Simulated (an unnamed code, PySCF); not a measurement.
Stretching the O6–H7 bond in AlH5O2 (SMILES O.[OH][AlH2]) (multiplicity 1 held, fragments rigid). Energies count from the point at 0.975 Å.
Geometry at that point (charge 0, multiplicity 1):
```csv
atom,x (Å),y (Å),z (Å)
Al,0.6369,-0.3381,-0.2165
H,1.1816,-1.6142,0.5474
H,1.6371,0.6731,-0.9246
O,-0.9788,-0.4324,-0.8683
H,-1.4064,-1.2539,-1.1093
O,-0.1270,0.9155,1.1627
H,-1.0434,0.9007,0.8291
H,0.1975,1.8242,1.1170
```

R- and RO- levels are restricted; in cc, def2 and unpolarised 6-31G sets they are followed outwards from rest. U- levels take the lowest unrestricted solution at each point, which mixes spins at long bonds. Active spaces are followed from a long bond inwards. Levels need not reach the same state.

Cores are frozen in the correlated methods. Rows in 3-21G carry no dispersion term and start afresh at each structure.

Run with the unnamed code (Gaussian orbitals); PySCF for 3-21G rows. Values without a source in brackets are computed.

Energies in kcal/mol.

```
R (Å)  R-HF/3-21G  R-r2SCAN/cc-pV(T+d)Z  U-r2SCAN/cc-pV(T+d)Z  R-wB97X-V/cc-pV(T+d)Z  SC-NEVPT2 on CASSCF(4,3)/cc-pV(T+d)Z  FIC-MRCISD+Q on CASSCF(4,3)/cc-pV(T+d)Z
-----  ----------  --------------------  --------------------  ---------------------  ------------------------------------  ---------------------------------------
0.780        36.3                  33.1                  33.1                   33.4                                  35.0                                     32.5
0.878         7.4                   6.3                   6.3                    6.2                                   8.2                                      5.8
0.975         0.0                   0.0                   0.0                    0.0                                   0.0                                      0.0
1.073         4.1                   4.3                   4.3                    4.6                                   3.6                                      4.9
1.170        14.2                  13.7                  13.7                   14.5                                  13.2                                     15.1
1.317        34.6                  31.3                  31.3                   33.2                                  32.1                                     34.2
1.463        57.0                  49.0                  49.0                   52.6                                  52.0                                     53.8
1.707        92.7                  74.7                  74.7                   81.7                                  82.7                                     83.0
1.951       123.4                  95.1                  94.4                  105.9                                 107.4                                    106.1
2.243       153.6                 114.0                 108.4                  129.3                                 125.8                                    123.3
2.633       185.0                 132.4                 115.8                  154.0                                 133.2                                    130.7
3.121       214.3                 147.7                 116.5                  177.3                                 133.8                                    131.4
```

Doubts at one or more of the structures used: a restricted determinant that unrestricted orbitals would lower (R-HF/3-21G, R-r2SCAN/cc-pV(T+d)Z, R-wB97X-V/cc-pV(T+d)Z); a spin-contaminated determinant (U-r2SCAN/cc-pV(T+d)Z); active orbitals that take no part (SC-NEVPT2 on CASSCF(4,3)/cc-pV(T+d)Z, FIC-MRCISD+Q on CASSCF(4,3)/cc-pV(T+d)Z).

The unnamed code is a first-principles code.
